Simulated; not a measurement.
A set of 12 reactions (ligand exchange), with CCSD(T)/CBS values in kJ/mol:

```tsv
reaction	ΔE
`Cl[Si]1(I)CO1` + CH₃OH → `CO[Si]1(Cl)CO1` + HI	-23.1
`C[CH2][Zn][OH]` + `O[SiH3]` → `[OH][Zn][O][SiH3]` + `CC`	-82.4
`C=C[N]([GeH3])[SiH2]Cl` + `O[SiH](O)S` → `O[SiH](O)S[SiH2]Cl` + `C=C[NH][GeH3]`	4.9
`[OH][GaH][O][SiH3]` + HCl → `[OH][GaH][Cl]` + `O[SiH3]`	-42.7
`Cl[Si]1(I)CO1` + NH₃ → `N[Si]1(Cl)CO1` + HI	12.1
`N=C=C(O)[SiH3]` + `S[SiH2]Cl` → `[SiH3]S[SiH2]Cl` + `N=C=CO`	-52.9
`O[SiH](O)N[SiH3]` + `CC(N)O` → `CC(O)N[SiH3]` + `N[SiH](O)O`	12.9
`C[Si](C)(C)[CH2][Ga]([F])[F]` + `C[Si](C)(C)O` → `C[Si](C)(C)O[Si](C)(C)C` + `[CH3][Ga]([F])[F]`	-109.8
`[OH][GaH][O][SiH3]` + H–F → `[F][GaH][O][SiH3]` + H₂O	-24.1
`O[SiH](O)[SiH](O)F` + H–F → `O[Si@H](F)[Si@@H](O)F` + H₂O	-37.4
`CC[SiH](N)F` + HI → `CC[SiH](F)I` + NH₃	-27.1
`C#C[O][Ga]([OH])[Cl]` + `O[SiH3]` → `[OH][Ga]([Cl])[O][SiH3]` + `C#CO`	-6.4
```

Calculated with an electronic-structure code (gas phase, PBE0-D4/def2-TZVP geometries, no zero-point term in ΔE). CBS: MP2 limit from def2 TZ/QZ plus the TZ coupled-cluster correction, frozen cores. This one scheme is used for every species. Functionals use def2-TZVPP. B3LYP here is the variant with VWN-RPA as its local correlation; programs differ in this. Elements past krypton have def2 core potentials. For Ga, Ge, I outer-core shells are correlated without core-valence functions, which leaves a few kJ/mol of doubt a bond. Scalar relativity is left out up to krypton. One conformer a species, not always the lowest.

Give the mean, mean absolute and largest difference (level minus CCSD(T)/CBS, kJ/mol) for: PBE-D4, B3LYP-D4, ωB97X-V, ωB97M-V, PBE, r2SCAN, PBE0, CCSD/def2-TZVPP, HF/def2-QZVPP, MP2/def2-QZVPP, SCS-MP2/def2-QZVPP, HF/CBS(def2), MP2/CBS(def2), CCSD/CBS(def2). (Best estimate.)

The calculation gave: 
```tsv
level	mean	mean absolute	largest
PBE-D4	2.1	6.8	17.5
B3LYP-D4	-1.5	4.3	-7.5
ωB97X-V	-2.1	3.9	-8.4
ωB97M-V	-1.3	4.1	-8.0
PBE	1.5	7.5	-17.5
r2SCAN	-1.3	4.0	-11.7
PBE0	-0.4	5.3	-15.6
CCSD/def2-TZVPP	-1.3	4.7	-12.6
HF/def2-QZVPP	-10.1	13.6	-29.5
MP2/def2-QZVPP	0.9	1.9	5.4
SCS-MP2/def2-QZVPP	-1.0	1.9	-5.8
HF/CBS(def2)	-10.2	13.7	-30.1
MP2/CBS(def2)	1.0	3.5	9.1
CCSD/CBS(def2)	-1.5	1.9	-4.3
```

The largest T1 diagnostic in the set is 0.016, for `[OH][Zn][O][SiH3]` (customary mark 0.02).

CCSD(T)/CBS is a level of theory with its own doubt, and the functionals carry their triple-zeta basis error, so these figures describe this set and don't rank the functionals.

Wall times of runs on species here (2 to 27 atoms): PBE-D4/def2-TZVPP single point (39 runs), 0.2 to 9.5 s each on 2 to 4 threads, plus one NVIDIA H100 GPU for 3 of the runs; B97M-V/def2-TZVPP single point (30 runs), 0.45 to 25 s each on 2 to 4 threads, plus one NVIDIA H100 GPU for 2 of the runs; MP2/def2-QZVPP single point (28 runs), 2.8 to 44 s each on 2 to 4 threads, plus one NVIDIA H100 GPU for 7 of the runs; PBE0-D4/def2-TZVP vibrational analysis (28 runs), 0.8 s to 3.1 min each on 2 to 4 threads, plus one NVIDIA H100 GPU for 3 of the runs. They ran on various AMD EPYC, Arm Neoverse and Intel Xeon processors (where recorded). Some hosts and some GPUs were shared, and the program was a development build.
